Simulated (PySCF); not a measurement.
Geometry (Å), atoms numbered from 1 in this order:
```xyz
6

S     0.943    0.589   -1.399
Si   -0.310   -0.232    0.085
Br   -1.419    1.315    1.194
Br   -1.722   -1.531   -0.985
Br    0.832   -1.409    1.559
H     1.698    1.246   -0.499
```

How the numbers were obtained: σ from GIAO-B97-2/pcSseg-2, structure optimised with PBE0-D3(BJ)/def2-TZVP, in PySCF 2.14 (in vacuum, single conformer, rapidly exchanging positions averaged, non-relativistic).

References, each an isolated molecule treated in the same way: 1H, 29Si against TMS; 33S vs CS2; HBr for 79Br.

```tsv
atoms	nucleus	count	δ (ppm)
H6	1H	1	2.16
S1	33S	1	-34
Br3/Br4/Br5	79Br	3	?
Si2	29Si	1	?
```

Fill in the missing shifts.

Results:


- Si2: 51.2 ppm, silicon bonded to 3 Br, S
- Br3/Br4/Br5: 429 ppm, bromine bonded to Si

Relativistic effects, spin–orbit coupling among them, are left out; they matter for Br and for the light atoms bonded to it. Exchangeable OH/NH protons stand at their gas-phase positions; hydrogen bonding in a real sample shifts them, mostly to higher δ.

Time and hardware: the B97-2/pcSseg-2 NMR shielding run behind this (6 atoms in its input) took 98 s of wall time on one thread of Arm Neoverse N1, with a peak memory of 1.3 GiB. The host was shared, so the time is rough.
